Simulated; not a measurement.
Reactions of `[F][Sn]([F])([F])[SH]`.

Gas-phase electronic energies from the program, PBE0-D4/def2-TZVP geometries. CCSD(T)/CBS adds triple-zeta CCSD(T) − MP2 to the extrapolated MP2 energy (def2 sets, frozen cores). This one scheme is used for every species. DFT in def2-TZVPP. def2 core potentials past Kr. For Br, Ga, Se, Sn outer-core shells are correlated without core-valence functions, which leaves a few kJ/mol of doubt a bond. Scalar relativity is left out up to krypton. Each species was taken in one conformer, which may not be the lowest.

```csv
reaction,CCSD(T)/CBS(def2) (kJ/mol)
`[F][Sn]([F])([F])[SH]` + `BC` → `[F][SnH]([F])[F]` + `BCS`,?
`[F][Sn]([F])([F])[SH]` + H₂Se → `[F][Sn]([F])([F])[SeH]` + H₂S,-22
`[F][Sn]([F])([F])[SH]` + `FC(F)[SiH3]` → `[F][Sn]([F])([F])[F]` + `FC([SiH3])S`,6
`[F][Sn]([F])([F])[SH]` + `O[SiH2]O[SiH2]S` → `[F][Sn]([F])([SH])[SH]` + `O[SiH2]O[SiH2]F`,-104
`[F][Sn]([F])([F])[SH]` + `C[O][Ga]([SH])[Br]` → `[F][Sn]([F])([F])[Br]` + `C[O][Ga]([SH])[SH]`,?
`[F][Sn]([F])([F])[SH]` + `C=C[SiH2]N` → `C=[CH][Sn]([F])([F])[F]` + `N[SiH2]S`,?
`[F][Sn]([F])([F])[SH]` + `COB(S)S` → `C[O][Sn]([F])([F])[F]` + `SB(S)S`,105
`[F][Sn]([F])([F])[SH]` + HCl → `[F][Sn]([F])([F])[Cl]` + H₂S,-10
`[F][Sn]([F])([F])[SH]` + `CNC` → `C[N](C)[Sn]([F])([F])[F]` + H₂S,51
```

Task: Fill in the missing values. (Best estimate.)

Result: The calculation gave: `[F][Sn]([F])([F])[SH]` + `BC` → `[F][SnH]([F])[F]` + `BCS`: +117.1 kJ/mol; `[F][Sn]([F])([F])[SH]` + `C[O][Ga]([SH])[Br]` → `[F][Sn]([F])([F])[Br]` + `C[O][Ga]([SH])[SH]`: +11.8 kJ/mol; `[F][Sn]([F])([F])[SH]` + `C=C[SiH2]N` → `C=[CH][Sn]([F])([F])[F]` + `N[SiH2]S`: -6.2 kJ/mol.

Largest T1 diagnostic: 0.015, for `[F][Sn]([F])([F])[F]`.

Wall times of runs on species here (2 to 13 atoms): PBE0-D4/def2-TZVPP single point (26 runs), 0.2 to 10 s each on 2 to 4 threads, plus one NVIDIA H100 GPU for one of the runs; PBE0-D4/def2-TZVP vibrational analysis (24 runs), 1.5 s to 5.7 min each on 2 to 4 threads, plus one NVIDIA H100 GPU for 2 of the runs. They ran on various AMD EPYC, Arm Neoverse and Intel Xeon processors (where recorded). Some hosts and some GPUs were shared, so the times are rough. The program was a development build.
